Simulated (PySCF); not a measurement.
The aim was a calculation of methylamine (CH₅N), singlet, geometry from GFN2-xTB with PBE0/pcseg-1 in PySCF.

Here is a job for PySCF.
```python
from pyscf import gto, scf, dft

mol = gto.M(
    atom='''
C 
N  1 1.452468
H  1 1.099759 2 114.427964
H  2 1.014762 1 110.218957 3 -59.287093
H  2 1.014762 4 107.560977 1 -120.189679
H  1 1.089474 1 108.360181 2 -121.291466
H  1 1.089474 6 108.394583 3 117.395025
''',
    basis='pcseg-1',
    charge=0,
    spin=0,
    verbose=5,
)

mf = dft.RKS(mol)
mf.xc = 'pbe0'
mf.kernel()
mf.analyze()
```

The log (banner, timings and long lists left out):

```
SCF conv_tol_grad = None
SCF max_cycles = 50
direct_scf = True
direct_scf_tol = 1e-13
XC library pyscf.dft.libxc version 7.1.2
    S. Lehtola, C. Steigemann, M. J. T. Oliveira, and M. A. L. Marques,  SoftwareX 7, 1–5 (2018)
XC functionals = pbe0
    C. Adamo and V. Barone,  J. Chem. Phys. 110, 6158 (1999)
    M. Ernzerhof and G. E. Scuseria,  J. Chem. Phys. 110, 5029 (1999)
radial grids:
    Treutler-Ahlrichs [JCP 102, 346 (1995); DOI:10.1063/1.469408] (M4) radial grids

becke partition: Becke, JCP 88, 2547 (1988); DOI:10.1063/1.454033
pruning grids: <function nwchem_prune>
grids dens level: 3
symmetrized grids: False
atomic radii adjust function: <function treutler_atomic_radii_adjust>
small_rho_cutoff = 0
Set gradient conv threshold to 3.16228e-05
Initial guess from minao.
site-packages/pyscf/lib/linalg_helper.py:1407: UserWarning: site-packages/pyscf/scf/addons.py:379: matrix a is not strictly positive definite
  warnings.warn('%s:%s: matrix a is not strictly positive definite' %
Traceback (most recent call last):
  File "site-packages/pyscf/lib/linalg_helper.py", line 1401, in cho_solve
  File "site-packages/scipy/linalg/_basic.py", line 300, in solve
  File "site-packages/scipy/linalg/_basic.py", line 84, in _format_emit_errors_warnings
numpy.linalg.LinAlgError: A singular matrix detected: slice(s) [0] are singular.

During handling of the above exception, another exception occurred:

Traceback (most recent call last):
  File "input.py", line 21, in <module>
  File "<string>", line 2, in kernel
  File "site-packages/pyscf/scf/hf.py", line 2099, in scf
  File "site-packages/pyscf/scf/hf.py", line 127, in kernel
  File "site-packages/pyscf/scf/hf.py", line 2491, in get_init_guess
  File "site-packages/pyscf/scf/hf.py", line 2047, in get_init_guess
  File "site-packages/pyscf/scf/hf.py", line 1948, in init_guess_by_minao
  File "site-packages/pyscf/scf/hf.py", line 483, in init_guess_by_minao
  File "site-packages/pyscf/scf/addons.py", line 379, in project_mo_nr2nr
  File "site-packages/pyscf/lib/linalg_helper.py", line 1409, in cho_solve
  File "site-packages/scipy/linalg/_basic.py", line 300, in solve
  File "site-packages/scipy/linalg/_basic.py", line 84, in _format_emit_errors_warnings
numpy.linalg.LinAlgError: A singular matrix detected: slice(s) [0] are singular.
```

Find the mistake and give the fix.

Row 6 names one atom for both the bond and the angle. The program stops before any SCF cycle: `numpy.linalg.LinAlgError: A singular matrix detected: slice(s) [0] are singular.`. Mend: name two different atoms.
```diff
 H  2 1.014762 4 107.560977 1 -120.189679
-H  1 1.089474 1 108.360181 2 -121.291466
+H  1 1.089474 3 108.360181 2 -121.291466
 H  1 1.089474 6 108.394583 3 117.395025
```
The mended run converges to -95.71869 Eh.
